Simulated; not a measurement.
Input (CCSD(T)/aug-cc-pVDZ):

Input:
```yaml
crystal:
  periodic: [false, false, false]
  atoms:
    - {symbol: C, position_ang: [-1.48612952, 0.22515758, 0.33021256]}
    - {symbol: C, position_ang: [-0.54091464, -0.98948741, 0.18312410]}
    - {symbol: C, position_ang: [0.70974864, -0.05032879, 0.19379081]}
    - {symbol: C, position_ang: [-0.34620454, 1.13416835, -0.17382777]}
    - {symbol: N, position_ang: [1.76495884, -0.41543867, -0.63463714]}
    - {symbol: H, position_ang: [-1.73302879, 0.42239304, 1.37809739]}
    - {symbol: H, position_ang: [-2.42270522, 0.21057874, -0.23751664]}
    - {symbol: H, position_ang: [-0.60874870, -1.43301497, -0.81417786]}
    - {symbol: H, position_ang: [-0.58987281, -1.78760055, 0.93251838]}
    - {symbol: H, position_ang: [0.95300413, 0.14405223, 1.27123106]}
    - {symbol: H, position_ang: [-0.22408537, 2.11994824, 0.29358299]}
    - {symbol: H, position_ang: [-0.35425218, 1.24003981, -1.26181390]}
    - {symbol: H, position_ang: [2.60597729, 0.07461581, -0.31925982]}
basis:
  gaussian:
    orbitals: aug-cc-pVDZ
total_charge: -1
magnetization: {spin_polarized: false}
correlation: {method: ccsd_t, electrons: outside_noble_gas}
output: {forces: true}
```

Output:

```
Functional definition: HF
integrals: 0.83 GiB planned
1854 factors; integrals over basis functions are off by at most 6.4e-4 eV
mean field: 0.94 GiB planned
mean field evaluation 1: about -5723.9239 eV, gradient 3.7e1 eV
mean field evaluation 2: about -5723.9334 eV, gradient 3.7e1 eV
mean field evaluation 4: about -5727.7357 eV, gradient 5.9e0 eV
mean field evaluation 8: about -5727.8423 eV, gradient 8.6e-2 eV
mean field evaluation 16: about -5727.8256 eV, gradient 1.2e0 eV
mean field -5727.84241874 eV, -210.4943264176 hartree, gradient 2.4e-6 eV, S^2 0.000000; 0 other end points of the search recorded, 0 dependent functions left out
5 core orbitals not correlated
reference -5727.84241874 eV, -210.4943264176 hartree; 15, 15 occupied and 167, 167 virtual orbitals, 1854 factors
too little memory for Intel AMX tiles; the run may be slower
densities: 5.26 GiB planned
second order -21.60449195 eV of doubles, -0.00000000 eV of singles
coupled cluster: 2.67 GiB planned
cycle   1  -22.12105862 eV  change   -5.2e-1 eV  update   1.3e-1
cycle   2  -22.64734324 eV  change   -5.3e-1 eV  update   4.6e-2
cycle   3  -22.83764403 eV  change   -1.9e-1 eV  update   3.5e-2
cycle   4  -22.87208252 eV  change   -3.4e-2 eV  update   1.5e-2
cycle   5  -22.86347148 eV  change    8.6e-3 eV  update   1.1e-2
cycle   6  -22.86153521 eV  change    1.9e-3 eV  update   7.0e-3
cycle   7  -22.86336521 eV  change   -1.8e-3 eV  update   3.9e-3
cycle   8  -22.86323324 eV  change    1.3e-4 eV  update   2.0e-3
cycle   9  -22.86272084 eV  change    5.1e-4 eV  update   1.0e-3
cycle  10  -22.86325157 eV  change   -5.3e-4 eV  update   5.4e-4
cycle  11  -22.86344860 eV  change   -2.0e-4 eV  update   3.3e-4
cycle  12  -22.86320029 eV  change    2.5e-4 eV  update   2.0e-4
cycle  13  -22.86316408 eV  change    3.6e-5 eV  update   1.2e-4
cycle  14  -22.86312297 eV  change    4.1e-5 eV  update   7.8e-5
cycle  15  -22.86308370 eV  change    3.9e-5 eV  update   4.6e-5
cycle  16  -22.86307931 eV  change    4.4e-6 eV  update   2.8e-5
cycle  17  -22.86308252 eV  change   -3.2e-6 eV  update   1.7e-5
cycle  18  -22.86308610 eV  change   -3.6e-6 eV  update   9.7e-6
cycle  19  -22.86308740 eV  change   -1.3e-6 eV  update   5.9e-6
cycle  20  -22.86308685 eV  change    5.5e-7 eV  update   3.6e-6
cycle  21  -22.86308679 eV  change    5.5e-8 eV  update   2.0e-6
perturbative correction -0.92508877 eV, -0.0339963853 hartree
the calculation of the forces begins
Total energy: -5751.63059430 eV, -211.3685257454 hartree
Atom 0 at    -1.486130     0.225158     0.330213 Å, force    -0.177848    -0.021336     0.032100 eV/Å
Atom 1 at    -0.540915    -0.989487     0.183124 Å, force     0.064021    -0.070536     0.036915 eV/Å
Atom 2 at     0.709749    -0.050329     0.193791 Å, force    -0.793546     0.381968     0.490878 eV/Å
Atom 3 at    -0.346205     1.134168    -0.173828 Å, force     0.236412    -0.083626     0.003622 eV/Å
Atom 4 at     1.764959    -0.415439    -0.634637 Å, force     0.557570    -0.420483    -0.756648 eV/Å
Atom 5 at    -1.733029     0.422393     1.378097 Å, force    -0.075087     0.081953     0.463219 eV/Å
Atom 6 at    -2.422705     0.210579    -0.237517 Å, force    -0.379716    -0.000735    -0.244248 eV/Å
Atom 7 at    -0.608749    -1.433015    -0.814178 Å, force    -0.037112    -0.172396    -0.463762 eV/Å
Atom 8 at    -0.589873    -1.787601     0.932518 Å, force     0.001882    -0.333896     0.324977 eV/Å
Atom 9 at     0.953004     0.144052     1.271231 Å, force     0.137240     0.049572     0.287554 eV/Å
Atom 10 at    -0.224085     2.119948     0.293583 Å, force     0.105756     0.397332     0.211372 eV/Å
Atom 11 at    -0.354252     1.240040    -1.261814 Å, force    -0.005002     0.024408    -0.497821 eV/Å
Atom 12 at     2.605977     0.074616    -0.319260 Å, force     0.365428     0.167776     0.111844 eV/Å
Dipole moment:    -0.987144     0.309144     0.588624 e Å
```

It need not be the lowest isomer of its formula. Whether it binds its extra electron was not tested at this geometry.
